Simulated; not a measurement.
Problem. Coulomb parameter of the 4f shell of the praseodymium ion Pr3+ in the model configuration [Xe] 4f0.5 6s1.5, as a second difference U = [E(n + 0.5) + E(n - 0.5) - 2 E(n)] / (0.5)^2 with all orbitals relaxed. "Bare": the charge of the atom changes with n. "Screened": the 6s shell takes up the change at fixed total charge, which measures U(4f,4f) + U(6s,6s) - 2 U(4f,6s). Calculated with a radial shooting solver on a logarithmic mesh with Libxc functionals: scalar-relativistic Kohn-Sham, PBE, spin-unpolarised, spherical densities, finite nucleus; Fermi nuclear charge, rms radius 4.8919 fm. Estimate both.

Solution. U(bare) = 19.704 eV, U(screened by 6s) = 8.771 eV, against the Slater integral F0(4f,4f) = 27.578 eV with frozen orbitals.

Run times: 5 timed runs behind this took 0.13 to 0.15 s of wall time each (median 0.14 s), on one thread (processor not recorded).
